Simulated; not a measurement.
Values are calculated unless marked as measured or tabulated.
Neutral bohrium, configuration [Rn] 5f12 6d7 7s2 (not the ground configuration).

Code: a radial shooting solver on a logarithmic mesh with Libxc functionals. Model: non-relativistic Kohn-Sham, r2SCAN, spin-unpolarised, spherical densities, point nucleus; meta-GGA in the generalised Kohn-Sham scheme; relativity is left out, which matters for an element this heavy.

Energy parts (hartree):
part                       energy
total                 -36736.0326
kinetic                36729.7194
electron-nucleus      -87078.1498
Hartree                14169.8483
exchange-correlation    -557.4504

Orbitals (lengths in bohr, moments of r in powers of bohr; <r^-3> diverges for s and p1/2):
| orbital | occ. | eigenvalue (hartree) | <r^-3> | <r^2> | <1/r> |
|---|---|---|---|---|---|
| 1s | 2 | -5056.866 | - | 0.0002663 | 106.4 |
| 2s | 2 | -906.3521 | - | 0.004042 | 25.41 |
| 2p | 6 | -881.0496 | 45080 | 0.002957 | 25.45 |
| 3s | 2 | -241.1451 | - | 0.02379 | 10.15 |
| 3p | 6 | -228.3821 | 10560 | 0.02155 | 10.12 |
| 3d | 10 | -204.5496 | 1949 | 0.01609 | 10.08 |
| 4s | 2 | -66.71022 | - | 0.1011 | 4.749 |
| 4p | 6 | -60.47983 | 2945 | 0.1000 | 4.676 |
| 4d | 10 | -48.79988 | 509.2 | 0.09584 | 4.541 |
| 4f | 14 | -32.43760 | 141.7 | 0.08302 | 4.351 |
| 5s | 2 | -15.97893 | - | 0.3929 | 2.306 |
| 5p | 6 | -13.30179 | 793.7 | 0.4161 | 2.223 |
| 5d | 10 | -8.47215 | 121.9 | 0.4766 | 2.044 |
| 5f | 12 | -2.43058 | 24.46 | 0.6819 | 1.689 |
| 6s | 2 | -2.47878 | - | 1.803 | 1.021 |
| 6p | 6 | -1.63340 | 142.9 | 2.170 | 0.9273 |
| 6d | 7 | -0.35486 | 13.05 | 4.142 | 0.6850 |
| 7s | 2 | -0.17328 | - | 14.92 | 0.3426 |

The highest occupied level is 7s at -4.715 eV. The electron density at the nucleus is 8.886e+05 e/bohr^3.

Run time: the run behind this took 0.19 s of wall time on one thread of Arm Neoverse N1. The host was shared with other jobs.
